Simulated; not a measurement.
Polarisabilities and homonuclear dispersion coefficients (atomic units). All-electron calculation, scalar-relativistic Kohn-Sham, LDA (Slater exchange, VWN5 correlation), spin-unpolarised, spherical densities, finite nucleus; Fermi nuclear charge, rms radius of each element as measured or else 0.836 A^(1/3) + 0.57 fm. Program: a radial shooting solver on a logarithmic mesh with Libxc functionals. Response by self-consistent Sternheimer equations with the Hartree and adiabatic LDA kernel, the relativistic mass of each level held fixed and spin-orbit coupling left out. For heavy and open-shell atoms this level of theory can miss by tens of per cent. "Uncoupled" leaves out the induced potential. Quadrupole and octupole values are given only where no p, d or f shell is open.

\begin{tabular}{lrrrrr}
species & configuration & alpha1 (bohr^3) & alpha1, uncoupled & C6 & recommended alpha1 \\ \hline
Md & [Rn] 5f13 7s2 & 105.1 & 184.0 & 1417 & 109 +/- 20 \\
Kr3+ & [Ar] 3d10 4s2 4p3 & 5.440 & 8.687 & 21.62 & - \\
Sg & [Rn] 5f14 6d4 7s2 & 64.38 & 136.2 & 823.2 & 40 +/- 4 \\
Np & [Rn] 5f4 6d1 7s2 & 143.5 & 290.7 & - & 151 +/- 20 \\
Th & [Rn] 6d2 7s2 & 144.4 & 229.2 & 2586 & 217 +/- 54 \\
\end{tabular}

Recommended values: Schwerdtfeger and Nagle, table of static dipole polarisabilities (2023 update), measured or computed.

Beside tabulated values, note that spin-unpolarised runs miss the spin-polarisation part of the exchange energy of open shells.

Timing: 5 timed runs behind this needed 0.37 to 1.1 s of wall time each (median 1 s), on one thread (processor not recorded).
